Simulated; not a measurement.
A set of 12 reactions (group exchange), with CCSD(T)/CBS values in kJ/mol:

| reaction | ΔE |
| --- | --- |
| `N[SiH](O)[SiH2][SiH3]` + `C[SiH3]` → `C[SiH2][SiH](N)O` + `[SiH3][SiH3]` | 9.1 |
| `[SiH3][Al]([Cl])[Cl]` + `CC` → `C[CH2][Al]([SiH3])[Cl]` + HCl | 176.8 |
| `C[O][Ga]([OH])[Cl]` + `C[CH2][InH2]` → `C[CH](C)[InH2]` + `[OH][Ga]([OH])[Cl]` | -56.7 |
| `N#C[CH2][AlH2]` + `CC[TeH]` → `[AlH2][CH2]C[TeH]` + `CC#N` | 14.6 |
| `CC(=O)OBCl` + `CCCC(C)=O` → `CCC(C(C)=O)C(C)=O` + `OBCl` | -3.0 |
| `N[SiH](O)[SiH2][SiH3]` + `CC(C)F` → `O[SiH](F)[SiH2][SiH3]` + `CC(C)N` | -83.2 |
| `CBC(C)=O` + `C[SiH](N)N` → `CB[SiH](N)N` + `CC(C)=O` | 51.4 |
| `N#CO[SiH3]` + `O=C[SeH]` → `O=C([SiH3])[SeH]` + `N#CO` | 98.1 |
| `CC(N)BF` + CH₄ → `CBC(C)N` + H–F | 143.2 |
| `[SiH3][Se][GaH][Cl]` + `C[SiH3]` → `[SiH3]C[Se][SiH3]` + `[Cl][GaH2]` | 167.6 |
| `[CH3][Al]([CH3])[TeH]` + `CCSC(C)C` → `CC(C)[S][Al]([CH3])[CH3]` + `CC[TeH]` | 2.6 |
| `O/C=[N]/[GaH2]` + `C#C` → `C#[C][GaH2]` + `N=CO` | -4.6 |

Computed with an electronic-structure code on PBE0-D4/def2-TZVP structures; ΔE is electronic, products minus reactants. CCSD(T)/CBS is the MP2 limit (def2-TZVPP, def2-QZVPP) plus CCSD(T) − MP2 in def2-TZVPP, frozen cores. This one scheme is used for every species. DFT in def2-TZVPP. B3LYP here is the variant with VWN-RPA as its local correlation; programs differ in this. def2 core potentials past Kr. For Ga, In, Se, Te outer-core shells are correlated without core-valence functions, which leaves a few kJ/mol of doubt a bond. Scalar relativity is left out up to krypton. Each species was taken in one conformer, which may not be the lowest.

Task: Give the mean, mean absolute and largest difference (level minus CCSD(T)/CBS, kJ/mol) for: PBE-D4, PBE0-D4, B3LYP-D4, ωB97X-V, ωB97M-V, B2PLYP, r2SCAN, HF/def2-TZVPP, MP2/def2-TZVPP, MP2/def2-QZVPP, SCS-MP2/def2-QZVPP, HF/CBS(def2), MP2/CBS(def2), CCSD/CBS(def2). (Best estimate.)

Result: the program gave:
| level | mean | mean absolute | largest |
| --- | --- | --- | --- |
| PBE-D4 | -0.2 | 4.6 | -16.2 |
| PBE0-D4 | 0.9 | 3.4 | 8.2 |
| B3LYP-D4 | 3.2 | 4.2 | 11.5 |
| ωB97X-V | 2.5 | 4.3 | 9.6 |
| ωB97M-V | 2.1 | 3.3 | 7.1 |
| B2PLYP | 4.7 | 4.9 | 13.3 |
| r2SCAN | 4.3 | 4.7 | 10.7 |
| HF/def2-TZVPP | 10.9 | 13.4 | 29.9 |
| MP2/def2-TZVPP | 0.5 | 2.3 | 5.4 |
| MP2/def2-QZVPP | 0.3 | 2.9 | -5.3 |
| SCS-MP2/def2-QZVPP | 1.5 | 2.6 | 9.3 |
| HF/CBS(def2) | 10.8 | 13.2 | 30.5 |
| MP2/CBS(def2) | 0.3 | 3.5 | -7.1 |
| CCSD/CBS(def2) | 1.1 | 1.7 | 5.0 |

The largest T1 diagnostic in the set is 0.017, for `CBC(C)=O` (customary mark 0.02).

CCSD(T)/CBS is a level of theory with its own doubt, and the functionals carry their triple-zeta basis error, so these figures describe this set and don't rank the functionals.

Wall times of runs on species here (2 to 21 atoms): PBE-D4/def2-TZVPP single point (45 runs), 0.2 to 15 s each on 2 to 5 threads, plus one NVIDIA H100 GPU for 5 of the runs; B97M-V/def2-TZVPP single point (35 runs), 0.45 to 25 s each on 2 to 5 threads, plus one NVIDIA H100 GPU for 3 of the runs; CCSD(T)/def2-QZVPP single point (10 runs), 0.75 s to 9.2 min each on 2 to 4 threads, plus one NVIDIA H100 GPU for one of the runs; PBE0-D4/def2-TZVP vibrational analysis (32 runs), 1.2 s to 10 min each on 2 to 4 threads, plus one NVIDIA H100 GPU for one of the runs. They ran on various AMD EPYC, Arm Neoverse and Intel Xeon processors (where recorded). Some hosts and some GPUs were shared, so the times are rough. The program was a development build.
